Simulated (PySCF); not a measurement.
Identify the unknown among the candidates.

All candidates are C5H11OPSi2.

- Rotational structure: rotational constants A, B, C: 1.636, 0.707, 0.614 GHz [GFN2-xTB]
- 13C NMR: chemical shifts (computed TMS as zero) by class: 94.0 (1 C), 75.6 (1 C), 22.5 (1 C), 15.2 (1 C), 5.1 (1 C) ppm [GIAO PBE0/pcSseg-1]
- 1H NMR: chemical shifts (computed TMS as zero) by class: 5.13 (1 H), 5.08 (1 H), 2.35 (1 H), 1.55 (1 H), 1.36 (1 H), 1.29 (2 H), 1.03 (1 H), 0.58 (3 H) ppm [GIAO PBE0/pcSseg-1]
- Dipole: 0.99 D [PBE0/pcSseg-1]
- NMR, other nuclei: isotropic shieldings of nuclei other than C and H, by class: 271 (1 O), 307 (1 Si), 351 (1 Si), 595 (1 P) ppm [GIAO PBE0/pcSseg-1]

Electronic properties: PySCF, gas phase, density fitting. Levels stand in brackets. One conformer (not necessarily the lowest) at the GFN2-xTB geometry, without solvent, vibrations or thermal averaging. NMR values are class means; diastereotopic atoms form classes of their own.

Question: Which candidate is it?
A. `C#C[C@@H]1C[Si@@](C)(P)O[SiH2]1`
B. `C#C[C@@H](C)[Si@H](C=O)[SiH2]P`
C. `CC(=O)C#C[Si@H](P)C[SiH3]`

Answer: A. It is `C#C[C@@H]1C[Si@@](C)(P)O[SiH2]1`. Numbering: `[CH:1]#[C:2][C@@H:3]1[CH2:4][Si@@:5]([CH3:6])([PH2:7])[O:8][SiH2:9]1`. 5 carbons fall into 5 classes; from least to most shielded: alkyne carbon [C2] (94.0 ppm), terminal alkyne carbon [C1] (75.6 ppm), ring sp3 carbon bound to silicon [C4] (22.5 ppm), ring sp3 carbon bound to silicon [C3] (15.2 ppm), Si-methyl carbon [C6] (5.1 ppm). Hydrogen classes from least to most shielded: 1 H on an oxygen-bound silicon, Si9 (5.13 ppm), 1 H on an oxygen-bound silicon, Si9 (5.08 ppm), 1 H on an sp3 carbon bound to silicon, C3 (2.35 ppm), 1 H on a terminal alkyne carbon, C1 (1.55 ppm), 1 H on an sp3 carbon bound to silicon, C4 (1.36 ppm), 2 H on a three-coordinate phosphorus, P7 (1.29 ppm), 1 H on an sp3 carbon bound to silicon, C4 (1.03 ppm), 3 H on an Si-methyl carbon, C6 (0.58 ppm, a mean of values up to 1.0 ppm apart in this geometry). The other shieldings belong to: 271 ppm, siloxane oxygen [O8]; 307 ppm, oxygen-bound silicon [Si5]; 351 ppm, oxygen-bound silicon [Si9]; 595 ppm, three-coordinate phosphorus [P7]. The optimised geometry has point group C1 and is an asymmetric top.

The others, at the same levels:
- `CC(=O)C#C[Si@H](P)C[SiH3]` fails: its computed 13C shifts are 187.4 (1 C), 111.6 (1 C), 100.1 (1 C), 36.8 (1 C), -7.5 (1 C) ppm, 1H shifts are 5.50 (1 H), 4.14 (3 H), 2.35 (3 H), 1.16 (2 H), 0.25 (1 H), -0.18 (1 H) ppm and rotational constant A is 1.221 GHz (against 1.636 GHz).
- `C#C[C@@H](C)[Si@H](C=O)[SiH2]P` fails: its computed 13C shifts are 253.0 (1 C), 90.0 (1 C), 77.0 (1 C), 21.3 (1 C), 12.0 (1 C) ppm, 1H shifts are 12.60 (1 H), 4.07 (1 H), 3.98 (1 H), 3.95 (1 H), 2.39 (1 H), 1.75 (3 H), 1.62 (1 H), 1.27 (2 H) ppm and rotational constant A is 1.448 GHz (against 1.636 GHz).

Each candidate is one conformer, not necessarily the lowest. Dipoles, sizes and rotational constants follow the conformer. The torsions of the flexible species, by atom-mapped SMILES:
- `[CH3:1][C:2](=[O:3])[C:4]#[C:5][Si@H:6]([PH2:7])[CH2:8][SiH3:9]`: C5–Si6–C8–Si9 64°, H–P7–Si6–C5 76°, H–P7–Si6–C5 168°
- `[CH:1]#[C:2][C@@H:3]([CH3:4])[Si@H:5]([CH:6]=[O:7])[SiH2:8][PH2:9]`: C2–C3–Si5–C6 173°, C3–Si5–C6–O7 -170°, C3–Si5–Si8–P9 154°, H–P9–Si8–Si5 49°, H–P9–Si8–Si5 -44°

The conformers of `C#C[C@@H]1C[Si@@](C)(P)O[SiH2]1` aren't listed.

Cost: 3 timed runs behind this (PBE0/pcSseg-1 NMR shielding; inputs of 20 atoms) took 75 s to 1.7 min of wall time each, on one thread of Arm Neoverse N1 or Arm Neoverse V1. The hosts were shared with other jobs.
